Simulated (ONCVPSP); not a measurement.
# PW91 ONCV dataset for ytterbium, scalar-relativistic all-electron reference.

- Element: Yb
- Generator: ONCVPSP 4.0.1
- Type: optimised norm-conserving Vanderbilt (ONCV)
- Functional: PW91
- Relativity: scalar-relativistic
- Frozen core: [Xe]
- Valence charge: 16
- Reference configuration: 4f14 6s2
- Partial waves: 6s: rc 3.20 bohr, ncon 3, nbas 8, qcut 1.7 1/bohr, 2 projectors, debl 3.8 Ha; p scattering state at 0.16 Ha: rc 2.70 bohr, ncon 4, nbas 7, qcut 3.4 1/bohr, 2 projectors, debl 1.3 Ha; d scattering state at 0.37 Ha: rc 2.65 bohr, ncon 5, nbas 9, qcut 3.8 1/bohr, 1 projector; 4f: rc 1.15 bohr, ncon 3, nbas 7, qcut 16.7 1/bohr, 2 projectors, debl 3.3 Ha
- Local potential: polynomial inside 0.80 bohr (lpopt 5, dvloc0 6 Ha)
- Core correction: Teter function, parameters optimised by the program

Task: Does the generator finish with these settings?

Result: No. ONCVPSP 4.0.1 stopped with "sratom123: lschfb convergence ERROR n,l,iter= 4 3 2": the all-electron bound-state solver failed for one shell.

The ONCVPSP run behind this lasted 0.03 s of wall time on one thread (processor not recorded).
